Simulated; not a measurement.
Consider the ligand exchange at the Al–C bond: `C[CH2][Al]([F])[F]` + `CCO` → `CC[O][Al]([F])[F]` + `CC`.

Calculated with an electronic-structure code (gas phase, PBE0-D4/def2-TZVP geometries, no zero-point term in ΔE). CBS: MP2 limit from def2 TZ/QZ plus the TZ coupled-cluster correction, frozen cores. This one scheme is used for every species. Functionals use def2-TZVPP. Each species was taken in one conformer, which may not be the lowest.

`C[CH2][Al]([F])[F]`:

```xyz
10

C     1.002    0.351   -0.805
C     0.268   -0.573    0.166
Al   -1.437    0.069    0.825
F    -2.043    1.539    0.401
F    -2.360   -0.830    1.847
H     1.954   -0.081   -1.126
H     1.220    1.322   -0.354
H     0.413    0.546   -1.704
H     0.091   -1.554   -0.292
H     0.893   -0.789    1.041
```

`CCO`:

```xyz
9

C    -0.814   -0.236    0.340
C     0.537    0.398    0.089
O     1.360   -0.380   -0.756
H    -1.403    0.368    1.035
H    -0.698   -1.236    0.762
H    -1.387   -0.322   -0.589
H     1.089    0.494    1.027
H     0.411    1.412   -0.315
H     0.904   -0.499   -1.593
```

`CC[O][Al]([F])[F]`:

Cartesian coordinates in Å:
```
C 0.590 -0.634 1.101
C -0.052 -1.039 -0.207
O -0.134 0.026 -1.121
Al -0.567 1.630 -1.111
F -0.385 2.515 -2.473
F -1.191 2.380 0.207
H 0.655 -1.490 1.778
H 0.006 0.145 1.599
H 1.602 -0.257 0.933
H -1.055 -1.442 -0.024
H 0.532 -1.835 -0.681
```

`CC`:

Cartesian coordinates in Å:
```
C 0.486 0.238 -0.533
C -0.486 -0.238 0.533
H 1.413 0.610 -0.090
H 0.752 -0.570 -1.219
H 0.059 1.048 -1.129
H -1.413 -0.610 0.090
H -0.751 0.570 1.219
H -0.059 -1.048 1.129
```

| species | CAM-B3LYP-D4 energy (Eh) |
| --- | --- |
| `C[CH2][Al]([F])[F]` | -521.55573 |
| `CCO` | -155.03708 |
| `CC[O][Al]([F])[F]` | -596.83719 |
| `CC` | -79.80863 |

Question: Work out ΔE.

Answer: ΔE = (-596.83719) + (-79.80863) − (-521.55573) − (-155.03708) = -0.05301 Eh = -33.3 kcal/mol. CCSD(T)/CBS gives -32.2 kcal/mol.

Largest T1 diagnostic among the species: 0.012.

In def2-TZVPP, CCSD(T) changes the Hartree–Fock value by +3.4 kcal/mol (the triples alone add +0.5 kcal/mol) and MP2 changes it by +2.7 kcal/mol. Leaving LDA and LC-ωPBE aside and taking each functional with its dispersion term where it has one, the values, not all of them listed here, spread over 5.3 kcal/mol, from BHLYP-D4 to PBE-D4.

Wall times of runs on species here (8 to 11 atoms): PBE-D4/def2-TZVPP single point (4 runs), 0.75 to 2.2 s each; PBE0-D4/def2-TZVPP single point (4 runs), 0.65 to 2.5 s each; BHLYP-D4/def2-TZVPP single point (4 runs), 0.65 to 2.7 s each; B3LYP-D4/def2-TZVPP single point (4 runs), 0.9 to 4 s each; PBE0-D4/def2-TZVP relaxation (4 runs), 2.7 to 42 s each; PBE0-D4/def2-TZVP vibrational analysis (4 runs), 20 s to 2.4 min each. They ran on 2 to 4 threads of Arm Neoverse V2 (where recorded). Some hosts were shared, and the program was a development build.
